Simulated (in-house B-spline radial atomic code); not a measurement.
Ionisation energies along the 35-electron series, configuration [Ar] 3d10 4s2 4p5, as differences of self-consistent energies. Dirac energy differences include first-order Breit, QED and recoil terms. NIST's values go from ground level to ground level; the uncertainty of those that are theory runs from under 0.1 % in few-electron ions to several per cent in heavy many-electron ones. Computed with an all-electron radial atomic-structure program (B-spline basis): Dirac-Hartree-Fock, average of the configuration, finite nuclei.

| ion | configuration after | ionisation energy (eV) | IE/(q+1)² (eV) | Breit and QED recoil part (eV) | tabulated value (eV) | tabulated kind | computed minus tabulated (eV) |
| --- | --- | --- | --- | --- | --- | --- | --- |
| Ra53+ | [Ar] 3d10 4s2 4p4 | 3306.5 | 1.1339 | -4.3418 | 3224 | tabulated theory | 82 |
| Ac54+ | [Ar] 3d10 4s2 4p4 | 3421.4 | 1.131 | -4.565 | 3334 | tabulated theory | 87 |
| Th55+ | [Ar] 3d10 4s2 4p4 | 3538.5 | 1.1284 | -4.7966 | 3445 | tabulated theory | 94 |
| Pa56+ | [Ar] 3d10 4s2 4p4 | 3657.8 | 1.1258 | -5.0371 | 3558 | tabulated theory | 100 |
| U57+ | [Ar] 3d10 4s2 4p4 | 3779.3 | 1.1235 | -5.2867 | 3675 | tabulated theory | 104 |
| Np58+ | [Ar] 3d10 4s2 4p4 | 3903.0 | 1.1212 | -5.5456 | 3792 | tabulated theory | 111 |
| Pu59+ | [Ar] 3d10 4s2 4p4 | 4029.0 | 1.1192 | -5.8141 | 3911 | tabulated theory | 118 |
| Am60+ | [Ar] 3d10 4s2 4p4 | 4157.2 | 1.1172 | -6.0928 | 4033 | tabulated theory | 124 |
| Cm61+ | [Ar] 3d10 4s2 4p4 | 4287.7 | 1.1154 | -6.3816 | 4156 | tabulated theory | 132 |
| Bk62+ | [Ar] 3d10 4s2 4p4 | 4420.6 | 1.1138 | -6.6812 | 4281 | tabulated theory | 140 |
| Cf63+ | [Ar] 3d10 4s2 4p4 | 4555.7 | 1.1122 | -6.9918 | 4407 | tabulated theory | 149 |
| Es64+ | [Ar] 3d10 4s2 4p4 | 4693.3 | 1.1108 | -7.3139 | 4537 | tabulated theory | 156 |
| Fm65+ | [Ar] 3d10 4s2 4p4 | 4833.2 | 1.1095 | -7.6478 | 4670 | tabulated theory | 163 |

Where a p, d or f electron is removed, the computed value is a mean over both j, so part of the spin-orbit splitting enters the gap to the tabulated one, beside averaging over terms, missing correlation and the tabulated value's own uncertainty.

Timing: 26 timed runs behind this took 0.42 to 1.1 s of wall time each (median 0.65 s), on one thread (processor not recorded).
